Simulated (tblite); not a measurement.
Species: C6H8P2.
Z-matrix (Å and degrees, GFN2-xTB geometry), rows numbered from 1:
```
C 
C   1  1.5285
C   2  1.5083  1  110.05
C   3  1.3732  2  118.45  1    87.70
P   4  1.7380  3  130.26  2  -177.37
C   5  1.7364  4  102.29  3    -0.04
C   6  1.3709  5  128.38  4     0.09
P   7  1.7359  6  129.30  5    -0.03
H   1  1.0889  2  110.03  3    59.08
H   1  1.0875  2  110.50  3   179.18
H   1  1.0882  2  110.50  3   -60.52
H   2  1.0931  1  108.98  3  -120.28
H   2  1.0924  1  109.55  3   121.34
H   4  1.0880  3  116.37  2     2.85
H   6  1.0860  5  114.32  4  -179.76
H   7  1.0869  6  117.19  5  -179.78
```

Computed values, GFN2-xTB/tblite, gas phase, harmonic and unscaled. The method is semi-empirical: single wavenumbers can be off by several per cent or more. One conformer, not necessarily the lowest.

Harmonic wavenumbers (cm⁻¹): 42.5, 94.5, 169.9, 207.2, 236.6, 313.4, 341.6, 393.7, 434.8, 539.3, 611.1, 693.0, 722.7, 744.2, 815.8, 833.0, 891.4, 896.2, 940.2, 981.4, 1072.9, 1077.0, 1136.4, 1197.1, 1230.3, 1300.9, 1309.6, 1329.9, 1360.9, 1408.4, 1480.0, 1491.5, 1495.4, 1501.6, 2958.4, 2970.8, 2982.6, 2991.3, 3006.1, 3020.8, 3030.8, 3034.9.

A = 2344, B = 1166, C = 835.1 MHz; mass 142.010 u (most abundant isotopes); point group C1, symmetry number 1.

Problem. What is the zero-point energy?

Solution. ½Σν̃ = 26645 cm⁻¹ = 318.75 kJ/mol.

Problem. What is S at 273.15 K and 1 bar for an ideal gas of classical rigid rotors and harmonic oscillators?

Solution. Translation 168.84, rotation 121.64, vibration 85.61: S = 376.1 J/(mol K).

Problem. And Cp and H(273.15 K) − H(0)?

Solution. Cp = 130.01 J/(mol K), of which vibrations give 96.75 (their classical limit is 42 R = 349.2); H(273.15 K) − H(0) = 21.80 kJ/mol without the zero-point energy, 12.72 from vibrations.

Problem. Which modes carry the vibrational entropy at 273.15 K?

Solution. 42.5 cm⁻¹: 20.78; 94.5 cm⁻¹: 14.20; 169.9 cm⁻¹: 9.51; 207.2 cm⁻¹: 7.99; 236.6 cm⁻¹: 7.00; 313.4 cm⁻¹: 5.03 J/(mol K); the other 36 give 21.10 together.

Problem. What must be added to the electronic energy to get the Gibbs energy at 273.15 K and 1 bar?

Solution. ZPE + [H(273.15 K) − H(0)] − T·S = 318.75 + 21.80 − 102.73 = 237.82 kJ/mol.

Problem. How do the functions run with temperature in this model?

Solution. 
```json
{"T (K)": "150", "S (J/(mol K))": "313.3", "Cp (J/(mol K))": "84.6", "H − H(0) (kJ/mol)": "8.63", "G − H(0) (kJ/mol)": "-38.37", "ln q(vib)": "2.23"}
{"T (K)": "250", "S (J/(mol K))": "365.0", "Cp (J/(mol K))": "121.2", "H − H(0) (kJ/mol)": "18.89", "G − H(0) (kJ/mol)": "-72.35", "ln q(vib)": "4.22"}
{"T (K)": "298.15", "S (J/(mol K))": "387.9", "Cp (J/(mol K))": "139.5", "H − H(0) (kJ/mol)": "25.17", "G − H(0) (kJ/mol)": "-90.48", "ln q(vib)": "5.21"}
{"T (K)": "400", "S (J/(mol K))": "434.1", "Cp (J/(mol K))": "175.9", "H − H(0) (kJ/mol)": "41.27", "G − H(0) (kJ/mol)": "-132.36", "ln q(vib)": "7.34"}
{"T (K)": "600", "S (J/(mol K))": "516.5", "Cp (J/(mol K))": "230.6", "H − H(0) (kJ/mol)": "82.29", "G − H(0) (kJ/mol)": "-227.60", "ln q(vib)": "11.54"}
{"T (K)": "900", "S (J/(mol K))": "620.5", "Cp (J/(mol K))": "281.3", "H − H(0) (kJ/mol)": "159.77", "G − H(0) (kJ/mol)": "-398.69", "ln q(vib)": "17.57"}
```

q(vib) and H(0) count from the zero-point level.

Problem. Blend soft modes into free rotors: weight 1/[1 + (100 cm⁻¹/ν̃)⁴] for the oscillator and the rest for a rotor with moment μB/(μ + B), μ = h/(8π²ν), B = 10⁻⁴⁴ kg m². What vibrational entropy results?

Solution. 78.92 J/(mol K) in place of 85.61, which changes −T·S at 273.15 K by +1.83 kJ/mol.

Hindered rotation and anharmonicity are outside this model. Other conformers, if any are populated, would add a mixing term that is left out. The structure is chiral; the term R ln 2 for an equal mix with its mirror image is left out.

Run time: the GFN2-xTB harmonic vibrations run behind this (16 atoms in its input) needed 0.49 s of wall time on one thread of Arm Neoverse V2. The host was shared with other jobs, which can slow a run.
